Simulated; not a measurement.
Values are calculated unless marked as measured or tabulated.
All-electron atom: Mg I in [Ne] 3s2. Code: a radial shooting solver on a logarithmic mesh with Libxc functionals. Model: scalar-relativistic Kohn-Sham, LDA (Slater exchange, VWN5 correlation), spin-unpolarised, spherical densities, finite nucleus; Fermi nuclear charge, rms radius 3.057 fm.

Normalised radial functions P(r) = r R(r), r in bohr:

r,2s,4s
0.02213,0.3435,0.0195
0.02577,0.3816,0.0216
0.03,0.4204,0.0238
0.03464,0.4567,0.0259
0.04033,0.4927,0.0279
0.04695,0.5240,0.0296
0.05466,0.5476,0.0309
0.06363,0.5599,0.0316
0.07408,0.5564,0.0313
0.08624,0.5326,0.0298
0.1004,0.4836,0.0269
0.1169,0.4049,0.0223
0.135,0.3000,0.0161
0.1571,0.1558,0.0077
0.1829,-0.0212,-0.0026
0.213,-0.2257,-0.0144
0.2479,-0.4478,-0.0269
0.2886,-0.6729,-0.0394
0.336,-0.8828,-0.0503
0.3911,-1.0575,-0.0582
0.4554,-1.1784,-0.0616
0.5259,-1.2305,-0.0594
0.6122,-1.2142,-0.0505
0.7127,-1.1281,-0.0347
0.8297,-0.9854,-0.0125
0.9659,-0.8067,0.0148
1.124,-0.6156,0.0449
1.309,-0.4351,0.0748
1.524,-0.2823,0.1012
1.774,-0.1666,0.1204
2.049,-0.0916,0.1287
2.385,-0.0433,0.1241
2.777,-0.0178,0.1034
3.233,-0.0062,0.0661
3.763,-0.0018,0.0140
4.381,-0.0004,-0.0486
5.1,-0.0001,-0.1148
5.938,0.0000,-0.1765
6.912,0.0000,-0.2259
7.983,0.0000,-0.2565
9.294,0.0000,-0.2700
10.82,0.0000,-0.2662
12.6,0.0000,-0.2493
14.66,0.0000,-0.2241
17.07,0.0000,-0.1946
19.87,0.0000,-0.1637
23.13,0.0000,-0.1334
26.93,0.0000,-0.1050
31.1,0.0000,-0.0807
36.21,0.0000,-0.0585
42.15,0.0000,-0.0402
49.07,0.0000,-0.0260
57.13,0.0000,-0.0156

2s: eigenvalue -79.305 eV, 1 radial node at r = 0.180 bohr, <r> = 0.701 bohr, 90 % of the charge inside 1.12 bohr. 4s (empty): eigenvalue -0.054 eV, 3 radial nodes at r = 0.176, 0.892, 3.90 bohr, <r> = 15.0 bohr, 90 % of the charge inside 25.9 bohr.

Run time: the calculation behind this needed 0.58 s of wall time on one thread (processor not recorded).
